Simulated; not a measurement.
Species: Ba IV. Configuration: [Kr] 4d10 5s2 5p5. All-electron calculation, scalar-relativistic Kohn-Sham, PBE, spin-polarised, spherical densities, finite nucleus; open shells are filled with parallel spins first (spin-orbit coupling, left out, can overturn this in heavy ions); Fermi nuclear charge, rms radius 4.8378 fm. Program: a radial shooting solver on a logarithmic mesh with Libxc functionals.

Local quantities along the radius. ELF = 1/(1 + alpha^2) is the electron localisation function; alpha = (tau - tau_W)/tau_unif compares the Pauli kinetic energy density with that of the uniform gas (summed over spins). tau is taken from the large components.

```
   r/bohr * ELF (the largest magnitude, 0.999, reaches the edge; | marks zero)
 0.002383 |                                                      *
  0.00273 |                                                      *
 0.003153 |                                                      *
 0.003612 |                                                      *
 0.004171 |                                                      *
 0.004779 |                                                      *
 0.005519 |                                                      *
 0.006323 |                                                      *
 0.007245 |                                                      *
 0.008367 |                                                      *
 0.009585 |                                                      *
  0.01107 |                                                     *
  0.01268 |                                                     *
  0.01465 |                                                    *
  0.01678 |                                                   *
  0.01923 |                                               *
   0.0222 |                                         *
  0.02544 |                                 *
  0.02938 |                        *
  0.03366 |                  *
  0.03887 |                 *
  0.04453 |                   *
  0.05102 |                         *
  0.05892 |                                 *
  0.06751 |                                      *
  0.07796 |                                        *
  0.08932 |                                       *
   0.1032 |                                 *
   0.1182 |                        *
   0.1354 |                  *
   0.1564 |                  *
   0.1792 |                         *
   0.2069 |                                  *
    0.237 |                                        *
   0.2738 |                                         *
   0.3136 |                                   *
   0.3593 |                     *
    0.415 |          *
   0.4754 |             *
   0.5491 |                             *
   0.6291 |                                       *
   0.7265 |                                         *
   0.8323 |                                    *
   0.9536 |                          *
    1.101 |                *
    1.262 |               *
    1.457 |                        *
    1.669 |                                     *
    1.928 |                                           *
    2.209 |                                          *
    2.531 |                                     *
    2.923 |                         *
    3.348 |           *
    3.867 |  *
     4.43 *
    5.117 *
    5.862 *
```

On this mesh the ELF has minima near r = 0.039, 0.14, 0.41, 1.3 bohr, which separate the shells, and maxima near 0.0010 (1.00), 0.078 (0.75), 0.27 (0.75), 0.73 (0.76), 1.9 (0.79).

Cost: the run behind this needed 0.21 s of wall time on one thread of Arm Neoverse V2. The host was shared with other jobs, which can slow a run.
